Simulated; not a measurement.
Reactions of `C[Si](C)(C)[N]([SiH3])[GeH3]`.

Program: an electronic-structure code. Geometries: PBE0-D4/def2-TZVP. ΔE: electronic, gas phase. CBS: MP2 limit from def2 TZ/QZ plus the TZ coupled-cluster correction, frozen cores. This one scheme is used for every species, atoms too. For atomizations the MP2-based limit and the directly extrapolated one differ by several kJ/mol either way, and by 10 to 25 for some Ge, Se and Sn compounds, so smaller differences from it don't rank the levels. Functionals use def2-TZVPP. Open shells (•) are unrestricted, without spin–orbit coupling. Spin–orbit coupling would lower the free atoms: a little for C, Si; clearly for Ge. Bonds to Ge, Ti are less sure, by a few kJ/mol each and by 10 to 20 or more in all where they break to atoms, as the def2 sets lack core-valence functions. Scalar relativity is left out up to krypton. Each species was taken in one conformer, which may not be the lowest.

```
                                                                                                         reaction  CCSD(T)/CBS(def2) (kJ/mol)
                 `C[Si](C)(C)[N]([SiH3])[GeH3]` + `C[Si](C)(F)F` → `C[Si](C)(C)C[Si](C)(F)F` + `[SiH3][NH][GeH3]`                          66
                        `C[Si](C)(C)[N]([SiH3])[GeH3]` + `NN[SiH3]` → `C[Si](C)(C)NN` + `[SiH3][N]([SiH3])[GeH3]`                           ?
                                                 `C[Si](C)(C)[N]([SiH3])[GeH3]` → 3 C• + Ge• + 15 H• + N• + 2 Si•                        7734
                  `C[Si](C)(C)[N]([SiH3])[GeH3]` + `C[NH][GeH3]` → `C[N]([GeH3])[Si](C)(C)C` + `[SiH3][NH][GeH3]`                          11
                                                 `C[Si](C)(C)[N]([SiH3])[GeH3]` → `C[N]([SiH3])[GeH3]` + `C[Si]C`                           ?
`C[Si](C)(C)[N]([SiH3])[GeH3]` + `[OH][Ti]([F])([F])[F]` → `C[Si](C)(C)[O][Ti]([F])([F])[F]` + `[SiH3][NH][GeH3]`                         -66
                               `C[Si](C)(C)[N]([SiH3])[GeH3]` + `BNCC` → `BN(CC)[Si](C)(C)C` + `[SiH3][NH][GeH3]`                          30
                                       `C[Si](C)(C)[N]([SiH3])[GeH3]` + H₂ → trimethylsilane + `[SiH3][NH][GeH3]`                           ?
                     `C[Si](C)(C)[N]([SiH3])[GeH3]` + `BN[SiH2]C` → `BN([SiH2]C)[Si](C)(C)C` + `[SiH3][NH][GeH3]`                          18
```

(1) Fill in the missing values. (Estimate.)

Largest T1 diagnostic: 0.023, for `[OH][Ti]([F])([F])[F]`.

Answers

(1) Computed: `C[Si](C)(C)[N]([SiH3])[GeH3]` + `NN[SiH3]` → `C[Si](C)(C)NN` + `[SiH3][N]([SiH3])[GeH3]`: +4.9 kJ/mol; `C[Si](C)(C)[N]([SiH3])[GeH3]` → `C[N]([SiH3])[GeH3]` + `C[Si]C`: +392.5 kJ/mol; `C[Si](C)(C)[N]([SiH3])[GeH3]` + H₂ → trimethylsilane + `[SiH3][NH][GeH3]`: +59.4 kJ/mol.

Wall-clock times of runs on species here (2 to 24 atoms): PBE0-D4/def2-TZVPP single point (19 runs), 0.05 to 20 s each on 2 to 8 threads, plus one NVIDIA H100 GPU for 6 of the runs; PBE0-D4/def2-TZVP relaxation (19 runs), 0.15 s to 3 min each on 2 to 8 threads, plus one NVIDIA H100 GPU for 6 of the runs; CCSD(T)/def2-TZVPP single point (19 runs), 0.1 s to 8.2 min each on 2 to 6 threads, plus one NVIDIA H100 GPU for 8 of the runs; PBE0-D4/def2-TZVP vibrational analysis (12 runs), 0.15 s to 9.5 min each on 2 to 4 threads. They ran on various AMD EPYC and Arm Neoverse processors (where recorded). Some hosts and some GPUs were shared, and the program was a development build.
